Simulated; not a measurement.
Problem. The mean radii <r> (bohr) of the occupied orbitals of an atom or ion are listed with their occupations. Method: non-relativistic Kohn-Sham, PBE, spin-polarised, spherical densities, point nucleus; computed with a radial shooting solver on a logarithmic mesh with Libxc functionals.

| orbital | occ. | <r> |
|---|---|---|
| 1s up | 1 | 0.01313 |
| 1s down | 1 | 0.01313 |
| 2s up | 1 | 0.05451 |
| 2s down | 1 | 0.05451 |
| 2p up | 3 | 0.04585 |
| 2p down | 3 | 0.04585 |
| 3s up | 1 | 0.1335 |
| 3s down | 1 | 0.1335 |
| 3p up | 3 | 0.1259 |
| 3p down | 3 | 0.1259 |
| 3d up | 5 | 0.1082 |
| 3d down | 5 | 0.1082 |
| 4s up | 1 | 0.2743 |
| 4s down | 1 | 0.2743 |
| 4p up | 3 | 0.2709 |
| 4p down | 3 | 0.2709 |
| 4d up | 5 | 0.2616 |
| 4d down | 5 | 0.2616 |
| 4f up | 7 | 0.2398 |
| 4f down | 7 | 0.2398 |
| 5s up | 1 | 0.5316 |
| 5s down | 1 | 0.5316 |
| 5p up | 3 | 0.5426 |
| 5p down | 3 | 0.5426 |
| 5d up | 5 | 0.5680 |
| 5d down | 5 | 0.5680 |
| 5f up | 7 | 0.6307 |
| 5f down | 7 | 0.6306 |
| 6s up | 1 | 1.087 |
| 6s down | 1 | 1.086 |
| 6p up | 3 | 1.165 |
| 6p down | 3 | 1.164 |
| 6d up | 5 | 1.425 |
| 6d down | 5 | 1.415 |
| 7s up | 1 | 2.737 |
| 7s down | 1 | 2.714 |
| 7p up | 3 | 3.343 |

Name the element and its charge. Open shells, if any, are filled with parallel spins first.

Solution. Z = 115, moscovium, charge 0: Mc in [Rn] 5f14 6d10 7s2 7p3. The 1s radius gives Z: for a bare nucleus <r> = 1.5/Z, 0.01304 bohr for Z = 115, and screening makes it slightly larger (0.01313 here). The occupations add up to 115, and the charge is Z minus that.

The run behind this took 0.31 s of wall time on one thread (processor not recorded).
